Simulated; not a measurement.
Neutral copernicium, configuration [Rn] 5f14 6d10 7s2 (a chosen configuration; the ground configuration is not known).

Calculated with a radial shooting solver on a logarithmic mesh with Libxc functionals: scalar-relativistic Kohn-Sham, LDA (Slater exchange, Perdew-Wang correlation), spin-polarised, spherical densities, finite nucleus; Fermi nuclear charge, rms radius 6.07 fm (estimated from 0.836 A^(1/3) + 0.57 fm).

Energy parts (eV):
total: -1275858.18
kinetic: 1687406.98
electron-nucleus: -3400214.92
Hartree: 454933.06
exchange-correlation: -17983.31

Orbitals (lengths in bohr, moments of r in powers of bohr; r(max) is where P^2 peaks):
[
 {"orbital": "1s", "occ.": "2", "eigenvalue (eV)": "-192008.3", "r(max)": "0.005277"},
 {"orbital": "2s", "occ.": "2", "eigenvalue (eV)": "-39080.97", "r(max)": "0.03432"},
 {"orbital": "2p", "occ.": "6", "eigenvalue (eV)": "-29382.31", "r(max)": "0.03186"},
 {"orbital": "3s", "occ.": "2", "eigenvalue (eV)": "-10466.67", "r(max)": "0.09941"},
 {"orbital": "3p", "occ.": "6", "eigenvalue (eV)": "-7879.489", "r(max)": "0.1080"},
 {"orbital": "3d", "occ.": "10", "eigenvalue (eV)": "-6304.787", "r(max)": "0.08950"},
 {"orbital": "4s", "occ.": "2", "eigenvalue (eV)": "-2981.963", "r(max)": "0.2204"},
 {"orbital": "4p", "occ.": "6", "eigenvalue (eV)": "-2144.775", "r(max)": "0.2469"},
 {"orbital": "4d", "occ.": "10", "eigenvalue (eV)": "-1546.103", "r(max)": "0.2497"},
 {"orbital": "4f", "occ.": "14", "eigenvalue (eV)": "-989.7622", "r(max)": "0.2102"},
 {"orbital": "5s", "occ.": "2", "eigenvalue (eV)": "-769.0302", "r(max)": "0.4389"},
 {"orbital": "5p", "occ.": "6", "eigenvalue (eV)": "-489.6254", "r(max)": "0.5033"},
 {"orbital": "5d", "occ.": "10", "eigenvalue (eV)": "-271.7249", "r(max)": "0.5538"},
 {"orbital": "6s", "occ.": "2", "eigenvalue (eV)": "-136.1473", "r(max)": "0.8711"},
 {"orbital": "5f", "occ.": "14", "eigenvalue (eV)": "-72.7220", "r(max)": "0.6130"},
 {"orbital": "6p", "occ.": "6", "eigenvalue (eV)": "-61.4989", "r(max)": "1.060"},
 {"orbital": "7s", "occ.": "2", "eigenvalue (eV)": "-9.5498", "r(max)": "2.071"},
 {"orbital": "6d", "occ.": "10", "eigenvalue (eV)": "-8.3307", "r(max)": "1.391"}
]

The highest occupied level is 6d at -8.331 eV. Summed over all electrons, <r^2> = 78.05 bohr^2, which gives a Langevin (diamagnetic) susceptibility term of -61.8 x 10^-6 cm^3/mol. The electron density at the nucleus is 4.034e+07 e/bohr^3 (large components only). The density falls to 0.001 e/bohr^3 at r = 4.29 bohr.

The calculation behind this took 0.34 s (wall time) on one thread (processor not recorded).
